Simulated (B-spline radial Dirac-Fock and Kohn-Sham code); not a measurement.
How the binding energies of Fm¹⁸⁺ add up

System: fermium as Fm¹⁸⁺, configuration [Xe] 4f14 5d10 5f2 6s2; nuclear rms radius 5.8852 fm (A = 257).

The computed values come from a B-spline atomic structure program: multi-electron Dirac-Fock with separately optimised hole states, Breit and Lamb-shift corrections added in first order. The model has no electron correlation. Energies are counted from the vacuum level.

All terms are in eV, carry their sign (relaxation lowers the binding energy) and add up to the binding energy; ⟨r⟩ is the mean radius of the orbital in the initial state.

```csv
subshell,−ε (Koopmans),relaxation,Gaunt,retardation,QED,binding energy,⟨r⟩ (bohr)
K,143421.3,-104.70,-714.97,69.69,-346.15,142325.1,0.012
L1,28195.4,-59.13,-91.37,7.39,-60.60,27991.7,0.049
L2,27260.0,-65.70,-152.69,13.41,-7.45,27047.6,0.040
L3,21408.7,-57.65,-92.02,23.03,-8.48,21273.5,0.051
M1,7685.6,-30.47,-18.93,1.61,-14.17,7623.6,0.129
M2,7257.0,-32.32,-31.16,2.17,-2.17,7193.6,0.121
M3,5867.1,-28.00,-18.28,4.82,-2.35,5823.3,0.141
M4,5206.3,-31.99,-13.83,1.41,0.93,5162.9,0.121
M5,4941.2,-30.63,-9.82,1.53,0.30,4902.6,0.127
N1,2380.7,-11.37,-4.70,0.42,-3.88,2361.2,0.279
N2,2180.8,-11.65,-7.75,0.52,-0.49,2161.4,0.276
N3,1797.8,-9.58,-4.13,1.22,-0.57,1784.8,0.313
N4,1484.4,-10.03,-2.56,0.23,0.30,1472.4,0.307
N5,1416.0,-9.44,-1.57,0.27,0.14,1405.4,0.317
N6,1002.6,-10.61,-0.22,-0.09,0.30,992.0,0.300
N7,983.8,-10.29,0.24,-0.08,0.23,973.9,0.305
O1,848.1,-2.61,-1.25,0.11,-1.05,843.3,0.562
O2,761.4,-2.53,-1.98,0.13,-0.10,756.9,0.578
O3,658.1,-1.89,-1.01,0.33,-0.13,655.4,0.647
O4,525.4,-1.69,-0.50,0.05,0.10,523.4,0.688
O5,508.9,-1.52,-0.28,0.06,0.05,507.2,0.709
"O6,7",360.4,-1.01,0.09,-0.02,0.07,359.5,0.814
P1,382.2,-0.39,-0.41,0.03,-0.34,381.1,1.052
```

For the deepest level, K (1s), the Breit terms make up -0.453 % of the binding energy, QED -0.243 % and orbital relaxation -0.074 %.

Spin-orbit splittings: 2p 5774.0 eV, 3p 1370.3 eV, 3d 260.3 eV, 4p 376.6 eV, 4d 67.00 eV, 4f 18.08 eV, 5p 101.5 eV, 5d 16.17 eV.

Going to the tabulated ground configuration of the next ion removes an electron from O6,7 (5f), computed at 359.5 eV. NIST lists 377 ± 19 eV as the ionisation energy of this species (theoretical), +17.50 eV from the computed value, within the stated uncertainty.
